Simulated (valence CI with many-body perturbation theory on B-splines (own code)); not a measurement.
# E1 line list for Fr V

Computed by valence CI with perturbative core correlation (CI+MBPT): five valence electrons over a frozen Dirac-Fock core [Xe] 4f14 5d10, a basis of 11 s, 11 p, 10 d, 8 f, 5 g, 2 h functions for each j, with the one-electron correlation potential Σ1, the two-electron term Σ2, the three-electron term Σ3, Breit, model QED; selected CI, second order for the rest, scaled by the run's own slope (own B-spline code, finite nucleus).

No measured levels were compared; by estimate levels hold to about 250 cm⁻¹ or 0.2 % of their energy and the worst to 1 %, as in measured heavy ions of charge 2 to 7; those with d or f electrons hold less well. Among the levels kept, up to 2000 cm⁻¹ of a level comes from second order outside the variational space, and about a tenth of that is noise between levels of different J, which matters for small intervals. The list stops below the first excitations out of the core.

Lines 251 to 300 of 598 in falling wavelength, among levels below 311770 cm⁻¹, chosen from the strongest by gf and those to the six lowest levels. Wavelengths and rates use the calculated energies, so an error of 300 cm⁻¹ moves a line at 165.1 nm by 0.5 % and its rate by three times that or more. Electric multipoles are in the length gauge, E1 and E2 with the static RPA response of the core. Weak lines are less certain than strong ones. Lines between different terms over intervals too small for the method are left out, as are lines whose strength nearly cancels. Where a level lies close to another of its J and parity, the split of strength between their lines is uncertain. The highest levels of a list are the least certain.

Levels are named by their leading jj configuration (3d3/2^4 stands for four electrons in 3d with j = 3/2), which in mixed levels can hold well under half, so a name can repeat and another be missing. Letters in brackets count levels of one name in rising energy.

| λ vac (nm) | Upper | Lower | A (s⁻¹) | S (a.u.) with core polarisation | S without |
| --- | --- | --- | --- | --- | --- |
| 165.1 | (6s^2 6p1/2 6p3/2 7p1/2) J=3/2 [b] | (6s^2 6p1/2 6p3/2 6d5/2) J=5/2 [a] | 7.01e+07 | 6.23e-01 | 6.16e-01 |
| 164.9 | (6s^2 6p1/2 6p3/2 7p3/2) J=3/2 [c] | (6s^2 6p1/2 6p3/2 6d5/2) J=3/2 [b] | 2.77e+08 | 2.45e+00 | 2.50e+00 |
| 164.8 | (6s^2 6p3/2^2 7p3/2) J=7/2 | (6s^2 6p3/2^2 6d3/2) J=7/2 | 4.67e+07 | 8.24e-01 | 8.08e-01 |
| 164.6 | (6s^2 6p3/2^2 7p3/2) J=5/2 | (6s^2 6p3/2^2 6d3/2) J=3/2 [a] | 8.78e+07 | 1.16e+00 | 1.16e+00 |
| 164.6 | (6s^2 6p1/2 6p3/2 7p3/2) J=3/2 [b] | (6s^2 6p1/2 6p3/2 6d5/2) J=1/2 | 6.94e+07 | 6.11e-01 | 6.42e-01 |
| 164.3 | (6s^2 6p3/2^2 7p3/2) J=5/2 | (6s^2 6p3/2^2 6d3/2) J=7/2 | 5.37e+07 | 7.05e-01 | 6.90e-01 |
| 163.5 | (5f7/2 6s^2 6p1/2 6p3/2) J=3/2 | (6s^2 6p1/2^2 6d5/2) J=5/2 | 1.14e+08 | 9.86e-01 | 9.47e-01 |
| 162.1 | (6s^2 6p1/2 6p3/2 7d5/2) J=7/2 | (6s^2 6p1/2 6p3/2 7p1/2) J=5/2 | 4.85e+07 | 8.16e-01 | 8.34e-01 |
| 161.7 | (6s^2 6p3/2^2 7p3/2) J=7/2 | (6s^2 6p3/2^2 6d3/2) J=5/2 | 3.30e+07 | 5.51e-01 | 5.48e-01 |
| 161.6 | (6s^2 6p1/2^2 6f7/2) J=7/2 | (6s^2 6p1/2 6p3/2 7s) J=5/2 | 3.93e+07 | 6.55e-01 | 6.79e-01 |
| 161.3 | (6s^2 6p3/2^2 7p3/2) J=5/2 | (6s^2 6p3/2^2 6d3/2) J=5/2 | 6.68e+07 | 8.30e-01 | 8.19e-01 |
| 161.3 | (6s^2 6p1/2^2 8d3/2) J=3/2 | (5f5/2 6s^2 6p3/2^2) J=3/2 | 8.00e+07 | 6.62e-01 | 6.74e-01 |
| 161.2 | (6s^2 6p1/2 6p3/2 7d5/2) J=5/2 | (6s^2 6p1/2 6p3/2 7p1/2) J=5/2 | 3.32e+07 | 4.11e-01 | 4.21e-01 |
| 160.9 | (6s^2 6p1/2^2 8d3/2) J=3/2 | (6s^2 6p1/2 6p3/2 7p1/2) J=3/2 [b] | 3.15e+08 | 2.59e+00 | 2.62e+00 |
| 160.7 | (6s^2 6p1/2 6p3/2 7d3/2) J=5/2 [b] | (5f5/2 6s^2 6p3/2^2) J=3/2 | 6.19e+07 | 7.60e-01 | 7.63e-01 |
| 160.3 | (6s^2 6p1/2 6p3/2 7d3/2) J=5/2 [b] | (6s^2 6p1/2 6p3/2 7p1/2) J=3/2 [b] | 2.29e+08 | 2.79e+00 | 2.89e+00 |
| 160.2 | (5f5/2 6s 6p1/2^2 6p3/2) J=3/2 | (6s^2 6p1/2 6p3/2 7p1/2) J=1/2 | 1.80e+08 | 1.46e+00 | 1.50e+00 |
| 159.2 | (6s^2 6p1/2 6p3/2 7p3/2) J=5/2 [b] | (6s^2 6p1/2 6p3/2 6d5/2) J=3/2 [b] | 4.95e+07 | 5.91e-01 | 6.41e-01 |
| 158.3 | (5f5/2 6s 6p1/2^2 6p3/2) J=1/2 | (6s^2 6p1/2 6p3/2 7p1/2) J=1/2 | 2.23e+08 | 8.71e-01 | 8.93e-01 |
| 156.6 | (5f7/2 6s 6p1/2^2 6p3/2) J=7/2 | (6s^2 6p1/2 6p3/2 7p1/2) J=5/2 | 2.73e+08 | 4.14e+00 | 4.24e+00 |
| 156.1 | (6s^2 6p1/2 6p3/2 7d3/2) J=3/2 | (6s^2 6p1/2 6p3/2 7p1/2) J=3/2 [a] | 5.02e+08 | 3.78e+00 | 3.85e+00 |
| 155.3 | (6s^2 6p1/2 6p3/2 7p3/2) J=5/2 [a] | (6s^2 6p1/2 6p3/2 6d5/2) J=5/2 [a] | 3.22e+07 | 3.57e-01 | 3.47e-01 |
| 155.1 | (6s^2 6p1/2 6p3/2 7p1/2) J=5/2 | (6s^2 6p1/2 6p3/2 6d3/2) J=5/2 [a] | 1.92e+08 | 2.12e+00 | 2.11e+00 |
| 155.0 | (6s^2 6p1/2^2 6f7/2) J=7/2 | (6s^2 6p1/2 6p3/2 6d5/2) J=5/2 [b] | 3.48e+07 | 5.12e-01 | 5.18e-01 |
| 154.8 | (6s^2 6p1/2 6p3/2 7d3/2) J=5/2 [a] | (6s^2 6p1/2 6p3/2 7p1/2) J=3/2 [a] | 1.27e+09 | 1.40e+01 | 1.43e+01 |
| 154.3 | (6s^2 6p1/2^2 7d3/2) J=3/2 | (6s^2 6p1/2^2 7p1/2) J=1/2 | 1.69e+09 | 1.22e+01 | 1.25e+01 |
| 153.8 | (5f7/2 6s 6p1/2^2 6p3/2) J=5/2 | (6s^2 6p1/2 6p3/2 7p1/2) J=5/2 | 1.05e+08 | 1.13e+00 | 1.15e+00 |
| 153.0 | (6s^2 6p1/2 6p3/2 7d3/2) J=7/2 | (6s^2 6p1/2 6p3/2 7p1/2) J=5/2 | 1.19e+09 | 1.68e+01 | 1.72e+01 |
| 152.6 | (6s^2 6p1/2 6p3/2 8s) J=3/2 | (6s^2 6p1/2 6p3/2 7p1/2) J=3/2 [a] | 3.40e+08 | 2.39e+00 | 2.34e+00 |
| 151.5 | (6s^2 6p1/2 6p3/2 7d3/2) J=3/2 | (6s^2 6p1/2 6p3/2 7p1/2) J=1/2 | 8.21e+08 | 5.63e+00 | 5.77e+00 |
| 151.4 | (6s^2 6p1/2 6p3/2 7p3/2) J=7/2 | (6s^2 6p1/2 6p3/2 6d5/2) J=9/2 | 7.97e+08 | 1.09e+01 | 1.08e+01 |
| 151.3 | (6s^2 6p1/2 6p3/2 7p3/2) J=5/2 [a] | (6s^2 6p1/2 6p3/2 6d3/2) J=7/2 | 2.87e+08 | 2.94e+00 | 2.90e+00 |
| 150.9 | (6s^2 6p1/2 6p3/2 7p3/2) J=5/2 [b] | (6s^2 6p1/2 6p3/2 6d3/2) J=5/2 [b] | 7.35e+07 | 7.49e-01 | 7.75e-01 |
| 150.7 | (6s^2 6p1/2 6p3/2 7d3/2) J=5/2 [b] | (6s^2 6p1/2 6p3/2 7p1/2) J=5/2 | 7.99e+08 | 8.09e+00 | 8.22e+00 |
| 150.6 | (6s^2 6p3/2^2 7p3/2) J=1/2 | (6s^2 6p3/2^2 6d5/2) J=1/2 | 4.50e+08 | 1.52e+00 | 1.50e+00 |
| 150.5 | (6s^2 6p1/2^2 8s) J=1/2 | (6s^2 6p1/2^2 7p1/2) J=1/2 | 6.59e+08 | 2.22e+00 | 2.17e+00 |
| 150.3 | (6s^2 6p1/2 6p3/2 8s) J=1/2 | (6s^2 6p1/2 6p3/2 7p1/2) J=3/2 [a] | 6.57e+08 | 2.20e+00 | 2.18e+00 |
| 150.2 | (6s^2 6p1/2 6p3/2 7p3/2) J=3/2 [a] | (6s^2 6p1/2 6p3/2 6d5/2) J=5/2 [a] | 3.55e+08 | 2.37e+00 | 2.37e+00 |
| 148.8 | (6s^2 6p1/2 6p3/2 7d3/2) J=1/2 | (6s^2 6p1/2 6p3/2 7p1/2) J=1/2 | 1.29e+09 | 4.19e+00 | 4.27e+00 |
| 148.5 | (6s^2 6p3/2^2 7p3/2) J=7/2 | (6s^2 6p3/2^2 6d5/2) J=9/2 | 8.33e+08 | 1.08e+01 | 1.05e+01 |
| 148.2 | (6s^2 6p1/2 6p3/2 8s) J=3/2 | (6s^2 6p1/2 6p3/2 7p1/2) J=1/2 | 2.67e+08 | 1.71e+00 | 1.68e+00 |
| 147.0 | (6s^2 6p1/2 6p3/2 7p3/2) J=5/2 [a] | (6s^2 6p1/2 6p3/2 6d5/2) J=7/2 [a] | 7.21e+08 | 6.77e+00 | 6.69e+00 |
| 145.1 | (6s^2 6p1/2^2 7p3/2) J=3/2 | (6s 6p1/2^2 6p3/2^2) J=5/2 | 3.79e+08 | 2.29e+00 | 2.26e+00 |
| 144.5 | (6s^2 6p3/2^2 7p3/2) J=7/2 | (6s^2 6p3/2^2 6d5/2) J=7/2 | 1.78e+08 | 2.12e+00 | 2.07e+00 |
| 144.4 | (6s 6p1/2^2 6p3/2^2) J=3/2 | (6s^2 6p3/2^3) J=3/2 | 1.90e+06 | 1.13e-02 | 2.28e-02 |
| 144.1 | (6s^2 6p3/2^2 7p3/2) J=5/2 | (6s^2 6p3/2^2 6d5/2) J=7/2 | 7.61e+08 | 6.74e+00 | 6.58e+00 |
| 144.0 | (5f7/2 6s 6p1/2^2 6p3/2) J=5/2 | (6s^2 6p1/2 6p3/2 7p1/2) J=3/2 [a] | 1.04e+08 | 9.19e-01 | 9.36e-01 |
| 141.8 | (6s^2 6p1/2^2 8d3/2) J=3/2 | (6s^2 6p1/2 6p3/2 7p1/2) J=3/2 [a] | 6.26e+07 | 3.52e-01 | 3.62e-01 |
| 140.9 | (6s^2 6p1/2 6p3/2 7p3/2) J=1/2 [a] | (6s^2 6p1/2 6p3/2 6d5/2) J=3/2 [a] | 3.89e+08 | 1.07e+00 | 1.06e+00 |
| 140.9 | (6s^2 6p1/2 6p3/2 7p3/2) J=7/2 | (6s^2 6p1/2 6p3/2 6d3/2) J=7/2 | 1.65e+08 | 1.82e+00 | 1.77e+00 |

Run time: the run behind this took 12 min (wall time) on one thread of Intel Xeon at 2.3 GHz. The host was shared, so the time is rough.
